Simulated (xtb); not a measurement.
Intended: C$_{5}$H$_{14}$O$_{2}$Si, singlet, geometry from GFN2-xTB, atoms displaced at random by about 0.06 Å a coordinate, GFN2-xTB in xtb.

Input for xtb:
```
$ xtb mol.xyz --gfn 2 --chrg 0 --uhf 0 --opt --cycles 2 --json

# file mol.xyz
22

Si     0.05261181    -0.94655060     0.32282792
C     -0.69914074    -2.39241307    -0.79608664
O     -1.05454244    -0.06456769     1.07278922
C     -1.88179782     1.02931897     0.24592698
C     -2.60532132     1.90154321     1.15112643
O      1.30475778    -0.39289390    -0.41515920
C      2.06967594     0.71241402    -0.33520890
C      2.60407517     1.37663185    -1.45496887
H      0.44494283    -1.69124567     1.58856394
H     -0.86016789    -1.86446304    -1.82252599
H     -1.58748619    -2.73312337    -0.33835536
H      0.11811970    -3.12482820    -0.84325655
H     -1.26278051     1.47921078    -0.56207970
H     -2.53421646     0.33115209    -0.34430240
H     -3.11021289     1.38601943     1.92722743
H     -3.19618394     2.58024557     0.56708944
H     -1.75493384     2.54649432     1.59552276
H      1.46832694     1.28812169     0.43022124
H      2.89066171     0.33059661     0.52930758
H      1.73544067     1.70009721    -2.03584783
H      3.24280100     2.05746484    -1.19531238
H      3.13206464     0.58678907    -1.98082662
```

The log (banner, timings and long lists left out):

```
     4   6 C    3.950 --     5 C    1.018    13 H    0.979    14 H    0.977
                             3 O    0.969
     5   6 C    3.994 --     4 C    1.018    17 H    0.986    15 H    0.985
                            16 H    0.984
     6   8 O    2.287 --     1 Si   1.158     7 C    0.973
     7   6 C    3.948 --     8 C    1.015    18 H    0.981     6 O    0.973
                            19 H    0.973
     8   6 C    3.994 --     7 C    1.015    20 H    0.987    22 H    0.985
                            21 H    0.984
     9   1 H    0.993 --     1 Si   0.870
    10   1 H    0.998 --     2 C    0.986
    11   1 H    1.000 --     2 C    1.000
    12   1 H    0.999 --     2 C    0.996
    13   1 H    1.000 --     4 C    0.979
    14   1 H    0.999 --     4 C    0.977
    15   1 H    0.997 --     5 C    0.985
    16   1 H    0.997 --     5 C    0.984
    17   1 H    0.997 --     5 C    0.986
    18   1 H    1.000 --     7 C    0.981
    19   1 H    0.999 --     7 C    0.973
    20   1 H    0.998 --     8 C    0.987
    21   1 H    0.997 --     8 C    0.984
    22   1 H    0.997 --     8 C    0.985
 ---------------------------------------------------------------------------

Topologies differ in total number of bonds
Writing topology from bond orders to xtbtopo.mol

molecular dipole:
                 x           y           z       tot (Debye)
 q only:        0.080       0.607      -0.144
   full:       -0.011       0.758      -0.432       2.216
molecular quadrupole (traceless):
                xx          xy          yy          xz          yz          zz
 q only:        2.895      -0.179      -0.150      -0.023      -1.031      -2.745
  q+dip:        3.188       0.418      -1.128       1.262       0.033      -2.061
   full:        3.658       0.789       0.243       1.598       0.138      -3.900

optimized geometry written to: xtbopt.xyz

           -------------------------------------------------
          | TOTAL ENERGY              -27.793477260517 Eh   |
          | GRADIENT NORM               0.037903181825 Eh/α |
          | HOMO-LUMO GAP               7.278652492047 eV   |
           -------------------------------------------------
```

Question: What went wrong, and how is it mended?

Answer: --cycles 2 stops the optimiser early. The run doesn't converge: `*** FAILED TO CONVERGE GEOMETRY OPTIMIZATION IN 2 ITERATIONS ***`. Mend: leave the default.
```diff
-$ xtb mol.xyz --gfn 2 --chrg 0 --uhf 0 --opt --cycles 2 --json
+$ xtb mol.xyz --gfn 2 --chrg 0 --uhf 0 --opt --json
```
The mended run converges to -27.79680 Eh.
